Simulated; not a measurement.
C2H5NSe (`CC(N)=[Se]`), relaxed with RKS PBE0-D4/def2-TZVP from a GFN2-xTB geometry. The force threshold is 0.005 eV/Å; the program also tests the step.

Total charge 0; spin multiplicity 1.

Start:

```xyz
9

C    -0.727    0.782    0.313
C     0.467    0.095   -0.255
N     0.480   -1.238   -0.184
Se    1.844    0.986   -0.969
H    -0.799    1.792   -0.077
H    -1.641    0.235    0.086
H    -0.625    0.845    1.397
H     1.281   -1.739   -0.535
H    -0.280   -1.758    0.224
```

**Question.** How much energy does the relaxation release, and in how many steps? (Best estimate.)

**Answer.** The program gave: 0.17 kcal/mol, in 20 steps, 2 of them rejected.

**Question.** Which bonds change most? (An estimate is asked.)

**Answer.** Computed: C2–Se4 from 1.789 to 1.796 Å; C1–C2 from 1.490 to 1.496 Å; C1–H6 from 1.089 to 1.095 Å; C1–H7 from 1.091 to 1.095 Å.

**Question.** Give the relaxed structure. (Estimate.)

**Answer.** The program gave:
```xyz
9

C    -0.723    0.777    0.306
C     0.476    0.100   -0.280
N     0.496   -1.225   -0.139
Se    1.803    0.993   -1.096
H    -0.730    1.831    0.047
H    -1.646    0.309   -0.053
H    -0.704    0.682    1.397
H     1.279   -1.746   -0.497
H    -0.251   -1.721    0.317
```

Wall-clock times of runs on this molecule (9 atoms): PBE0-D4/def2-TZVP relaxation, 63 s; PBE0-D4/def2-TZVP vibrational analysis, 1.8 min. They ran on 4 threads of Arm Neoverse V1. The hosts were shared with other jobs. The program was a development build.
